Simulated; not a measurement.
Q: Species: Cm LXXVI. Configuration: [Ar] 3d3. Calculated with a radial shooting solver on a logarithmic mesh with Libxc functionals: scalar-relativistic Kohn-Sham, LDA (Slater exchange, VWN5 correlation), spin-polarised, spherical densities, finite nucleus; open shells are filled with parallel spins first (spin-orbit coupling, left out, can overturn this in heavy ions); Fermi nuclear charge, rms radius 5.8153 fm. Some entries of the table are withheld. Estimate them.

orbital,occ.,eigenvalue (eV),<r^2> (bohr^2),<r> (bohr)
1s up,1,-134848.9,0.0002319,0.01281
1s down,1,-134848.2,0.0002319,0.01281
2s up,1,-30551.53,0.003406,0.05346
2s down,1,-30530.79,0.003403,0.05344
2p up,3,(1),0.003098,0.05029
2p down,3,(2),0.003094,0.05026
3s up,1,-11731.94,0.02016,0.1328
3s down,1,-11705.58,0.02020,0.1329
3p up,3,-10478.44,0.02132,0.1357
3p down,3,-10453.10,0.02137,0.1358
3d up,3,(3),0.01711,(4)
3d down,0,(5),0.01716,(6)

A: 
(1) 2p up eigenvalue (eV): -26131.49
(2) 2p down eigenvalue (eV): -26113.11
(3) 3d up eigenvalue (eV): -9607.141
(4) 3d up <r> (bohr): 0.1217
(5) 3d down eigenvalue (eV): -9575.841
(6) 3d down <r> (bohr): 0.1219

Run time: the run behind this needed 0.11 s (wall time) on one thread (processor not recorded).
